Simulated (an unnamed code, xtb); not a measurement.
One start relaxed at several levels (xtb for GFN2-xTB, else the unnamed code in def2-TZVPD with def2 ECPs; the unnamed code runs restricted): [InHCl3]−, start shape: square planar, trans Cl/Cl, Cl/H.

```xyz
5

In    -0.0072     0.1003    -0.0921
H     -0.0949     1.3227    -1.2141
Cl    -2.2327     0.5041     0.5217
Cl     0.1165    -1.6238     1.4905
Cl     2.2183    -0.3034    -0.7059
```
Charge -1, spin multiplicity 1.

The start has about C2v symmetry, which a relaxation tends to keep; saddle points are then followed down their imaginary modes, and whether a run stops on one can hang on numerical noise. Bonds are judged by distance (1.2 times the sum of covalent radii, 1.32 for bridging hydrogen, 1.5 where pieces are held stiffly; atoms across a flat four-ring of two O, N, S or halogen bridges, and doubly bridged s-block atoms, are not joined).

| level | first stationary point | lowering from it (kcal/mol) | final structure | point group | Cl–In bonds (Å) | In–H bonds (Å) | lowest mode (cm⁻¹) | rough cost (core-s, shared machine) |
|---|---|---|---|---|---|---|---|---|
| GFN2-xTB | first-order saddle, 152i cm⁻¹ | 22.9 | same bonds, tetrahedral | C3v | 2.350 | 1.699 | 86 | - |
| PBE0-D3(BJ) | ? | ? | same bonds, tetrahedral | C3v | ? | ? | 91 | 400 |

Problem. Estimate the withheld PBE0-D3(BJ) entries.

Solution. 
- PBE0-D3(BJ), first stationary point: first-order saddle, 150i cm⁻¹
- PBE0-D3(BJ), lowering from it (kcal/mol): 27.8
- PBE0-D3(BJ), Cl–In bonds (Å): 2.407 to 2.408
- PBE0-D3(BJ), In–H bonds (Å): 1.728
